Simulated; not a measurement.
A set of 12 reactions (substitution), with CCSD(T)/CBS values in kJ/mol:

```tsv
reaction	ΔE
`CCC(O)=S` + NH₃ → `NC(O)=S` + `CC`	-51.4
`CC(C)C(C)Cl` + `CN[SiH2]Cl` → `CC(C)N(C)[SiH2]Cl` + `CCCl`	29.0
`C[CH](C)[Al]([Cl])[CH](C)C` + `[NH2][In]([Cl])[Cl]` → `CC(C)[NH][In]([Cl])[Cl]` + `C[CH](C)[AlH][Cl]`	38.9
`C/N=C\CN` + `O[SiH](O)F` → `NCO[SiH](O)F` + `C=NC`	30.1
`NC(F)(F)N[SiH3]` + `C=N` → `C=NC(N)(F)F` + `N[SiH3]`	5.0
`CC/C=[CH]/[AlH2]` + HCl → `[AlH2]/[CH]=C/Cl` + `CC`	18.5
`C[CH](C)[Al]([Cl])[CH](C)C` + `CC(C)[O][Ge][OH]` → `CC(C)[O][Ge][O]C(C)C` + `C[CH](C)[AlH][Cl]`	42.5
`[CH3][AlH][GeH3]` + `C1[SiH2][AsH]1` → `C[As]1C[SiH2]1` + `[AlH2][GeH3]`	34.8
`CCC(O)O` + `N[SiH](N)S` → `CN[SiH](N)S` + `CC(O)O`	40.2
`BCC(B)C` + `C=C=N` → `BC(C)N=C=C` + `BC`	27.2
`NC(O)S[SiH3]` + H–F → `OC(F)S[SiH3]` + NH₃	8.2
`FC1=N[SiH2]S1` + NH₃ → `NC1=N[SiH2]S1` + H–F	-51.4
```

Program: an electronic-structure code. Geometries: PBE0-D4/def2-TZVP. ΔE: electronic, gas phase. CBS: MP2 limit from def2 TZ/QZ plus the TZ coupled-cluster correction, frozen cores. This one scheme is used for every species. Double bonds are as drawn, so ΔE can hold a change between cis and trans. Functionals use def2-TZVPP. B3LYP here is the variant with VWN-RPA as its local correlation; programs differ in this. Elements past krypton have def2 core potentials. For As, Ge, In outer-core shells are correlated without core-valence functions, which leaves a few kJ/mol of doubt a bond. Scalar relativity is left out up to krypton. Each species was taken in one conformer, which may not be the lowest.

(1) Give the mean, mean absolute and largest difference (level minus CCSD(T)/CBS, kJ/mol) for: PBE-D4, B3LYP-D4, B2PLYP, PBE, r2SCAN, PBE0, B3LYP, CCSD/def2-TZVPP, CCSD(T)/def2-TZVPP, MP2/def2-QZVPP, SCS-MP2/def2-QZVPP, HF/CBS(def2), MP2/CBS(def2), CCSD/CBS(def2). (An estimate is asked.)

The largest T1 diagnostic in the set is 0.016, for `NC(O)=S` (customary mark 0.02).

CCSD(T)/CBS is a level of theory with its own doubt, and the functionals carry their triple-zeta basis error, so these figures describe this set and don't rank the functionals.

Answers

(1) The program gave:
```
             level   mean  mean absolute  largest
            PBE-D4   -1.7            6.7     15.7
          B3LYP-D4   -5.8            7.1    -16.7
            B2PLYP   -4.5            6.2    -13.8
               PBE   -2.3            7.9    -17.0
            r2SCAN   -2.5            6.7    -18.4
              PBE0   -2.0            5.7    -20.0
             B3LYP   -6.8           10.1    -22.7
   CCSD/def2-TZVPP   -2.0            3.5    -10.6
CCSD(T)/def2-TZVPP   -0.9            2.3      5.3
    MP2/def2-QZVPP    1.3            3.6      8.9
SCS-MP2/def2-QZVPP   -1.9            2.0     -8.9
      HF/CBS(def2)  -12.5           13.8    -64.5
     MP2/CBS(def2)    1.7            4.3    -10.3
    CCSD/CBS(def2)   -1.0            1.6     -9.4
```

Wall-clock times of runs on species here (2 to 23 atoms): PBE-D4/def2-TZVPP single point (42 runs), 0.2 to 12 s each on 2 to 4 threads, plus one NVIDIA H100 GPU for 6 of the runs; B3LYP-D4/def2-TZVPP single point (42 runs), 0.25 to 15 s each on 2 to 4 threads, plus one NVIDIA H100 GPU for 6 of the runs; PBE0-D4/def2-TZVP relaxation (42 runs), 0.65 s to 2.6 min each on 2 to 4 threads, plus one NVIDIA H100 GPU for 6 of the runs; PBE0-D4/def2-TZVP vibrational analysis (24 runs), 1.2 s to 3.3 min each on 2 to 4 threads, plus one NVIDIA H100 GPU for one of the runs. They ran on various AMD EPYC, Arm Neoverse and Intel Xeon processors (where recorded). Some hosts and some GPUs were shared with other jobs. The program was a development build.
